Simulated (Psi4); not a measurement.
Psi4 was given this input:
```
memory 2 GB

molecule {
-1 1
C    -0.19024082    0.13060277    1.42330928
C    -0.00498966    0.11664803    0.05908609
H    -0.28744948    1.05632604    1.97577308
H    -0.20755370   -0.77968074    2.01169741
C     0.08676696    1.20492954   -0.78061181
H     0.17732246    1.09117949   -1.85501323
H    -0.03223483    2.21755638   -0.41733078
C     0.10356375   -1.24871026   -0.60034753
H     0.36600386   -2.02101005    0.12619141
H    -0.84814294   -1.53662037   -1.06173446
H     0.86145311   -1.24857125   -1.38819972
}

set {
  basis pcseg-1
}

energy('m06-2x')
print_variables()
```

Problem. What is the computed number of basis functions (M06-2X/pcseg-1 (Psi4 1.11))?

Solution. 91

Problem. Predict the total energy from M06-2X/pcseg-1.

Solution. -156.4623 Eh

Problem. What nuclear repulsion energy does M06-2X/pcseg-1 give?

Solution. 112.8504 Eh

A gas-phase anion may not be bound at this level; its values then depend on the basis.
